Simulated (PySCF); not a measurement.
Input of a run (PBE0-D3(BJ)/def2-SVP geometry optimisation, gas phase (PySCF 2.14.0)), started from GFN2-xTB:
```
{"job": {"xc": "PBE0", "basis": "def2-SVP", "d3": "d3bj", "grid": 1, "shake": 0.01, "kind": "geom"}, "charge": 0, "multiplicity": 1}
C     -2.109610     0.199570    -0.524390
O     -1.129760    -0.691860    -0.927350
C     -0.147560    -0.859320     0.008820
O      0.624730     0.311580     0.217080
Si     2.189540     0.547660     0.292220
H     -1.712390     1.220520    -0.343020
H     -2.828330     0.272930    -1.351910
H     -2.620290    -0.123730     0.372330
H      0.508190    -1.655520    -0.347730
H     -0.558270    -1.168470     1.000400
H      2.196860     2.003960     0.342000
H      2.887530    -0.026400    -0.843710
H      2.705170    -0.047810     1.511210
```

Output (energies in Eh, forces in Eh/bohr):
```
step   0  E = -520.31786067  max force = 0.073058
step   1  E = -520.32775184  max force = 0.014573
step   2  E = -520.32827125  max force = 0.004379
step   3  E = -520.32838150  max force = 0.001130
step   4  E = -520.32841008  max force = 0.000750
step   5  E = -520.32843849  max force = 0.001352
step   6  E = -520.32851505  max force = 0.002489
step   7  E = -520.32847803  max force = 0.008594
step   8  E = -520.32881275  max force = 0.004239
step   9  E = -520.32896400  max force = 0.003932
step  10  E = -520.32920935  max force = 0.002832
step  11  E = -520.32940868  max force = 0.001978
step  12  E = -520.32952971  max force = 0.002998
step  13  E = -520.32975517  max force = 0.004008
step  14  E = -520.33021126  max force = 0.003983
step  15  E = -520.33070843  max force = 0.004723
step  16  E = -520.33108945  max force = 0.006725
step  17  E = -520.33144044  max force = 0.004651
step  18  E = -520.33173207  max force = 0.003197
step  19  E = -520.33172274  max force = 0.003010
step  20  E = -520.33203653  max force = 0.001138
step  21  E = -520.33206432  max force = 0.000543
step  22  E = -520.33207120  max force = 0.000292
optimisation converged
```

Task: Summarise the run.

Result: The energy falls by 8.9 kcal/mol over 23 energy and gradient evaluations, the largest force component goes from 0.0731 to 2.9e-04 Eh/bohr, and the atoms move by 1.041 Å rms after alignment. The bond that changes most is O4–Si5 (silyl ether oxygen to oxygen-bound silicon), which lengthens by 0.094 Å. Bonds longer at the end by more than 0.005 Å: 8 of 12; shorter: 3. Among the angles that change most is C3–O4–Si5, from 131.9° to 121.3°. Among the dihedrals that turn most is H10–C3–O4–Si5, from 103° to -174°. The energy rose by more than 1e-6 Eh at steps 7 and 19. The first step brought 70 % of the lowering.

Task: What are the final bond lengths?

Result: C1–O2 1.404 Å, O2–C3 1.386 Å, C3–O4 1.394 Å, O4–Si5 1.678 Å, C1–H6 1.104 Å, C1–H7 1.098 Å, C1–H8 1.106 Å, C3–H9 1.105 Å, C3–H10 1.107 Å, Si5–H11 1.488 Å, Si5–H12 1.493 Å, Si5–H13 1.495 Å. Numbering counts from 1 in the input's order; the species is `COCO[SiH3]`.

The run used 114 basis functions and 160 SCF cycles in all.

Whether it is a minimum is left open (no frequencies). One conformer, not necessarily the lowest.

Run time: the PBE0-D3(BJ)/def2-SVP geometry optimisation behind this (13 atoms in its input) took 2.5 min of wall time on one thread of Arm Neoverse N1, with a peak memory of 0.49 GiB. The host was shared, so the time is rough.
